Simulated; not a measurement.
Reactions of `CN([SiH3])[AsH2]`.

Program: an electronic-structure code. Geometries: PBE0-D4/def2-TZVP. ΔE: electronic, gas phase. CBS: MP2 limit from def2 TZ/QZ plus the TZ coupled-cluster correction, frozen cores. This one scheme is used for every species. Functionals use def2-TZVPP. Triplets are unrestricted, without spin–orbit coupling. For As, Se outer-core shells are correlated without core-valence functions, which leaves a few kJ/mol of doubt a bond. Scalar relativity is left out up to krypton. Each species was taken in one conformer, which may not be the lowest.

```
                                                                         reaction  CCSD(T)/CBS(def2) (kJ/mol)
          `CN([SiH3])[AsH2]` + `OCC[SiH2]Cl` → `OCC[AsH2]` + `CN([SiH3])[SiH2]Cl`                         -73
`CN([SiH3])[AsH2]` + `C=C[SiH2][SiH2]O` → `C=C[SiH2][AsH2]` + `CN([SiH3])[SiH2]O`                        -148
        `CN([SiH3])[AsH2]` + `C[Se][SiH2]O` → `C[Se][AsH2]` + `CN([SiH3])[SiH2]O`                         -74
                                `CN([SiH3])[AsH2]` + H₂O → `O[AsH2]` + `CN[SiH3]`                          11
                                             `CN([SiH3])[AsH2]` → `C[AsH]N[SiH3]`                           ?
                         `CN([SiH3])[AsH2]` → `[CH2]` (triplet) + `[SiH3]N[AsH2]`                         395
                              `CN([SiH3])[AsH2]` + `BF` → `FB[AsH2]` + `CN[SiH3]`                           ?
```

(1) Fill in the missing values. (Best estimate.)

Largest T1 diagnostic: 0.013, for `BF`.

## Answers

(1) Computed: `CN([SiH3])[AsH2]` → `C[AsH]N[SiH3]`: -64.7 kJ/mol; `CN([SiH3])[AsH2]` + `BF` → `FB[AsH2]` + `CN[SiH3]`: -43.7 kJ/mol.

Wall-clock times of runs on species here (3 to 14 atoms): PBE0-D4/def2-TZVPP single point (17 runs), 0.2 to 10 s each on 2 to 4 threads, plus one NVIDIA H100 GPU for one of the runs; PBE0-D4/def2-TZVP vibrational analysis (12 runs), 0.8 s to 3.6 min each on 2 to 4 threads. They ran on various AMD EPYC, Arm Neoverse and Intel Xeon processors (where recorded). Some hosts and some GPUs were shared with other jobs. The program was a development build.
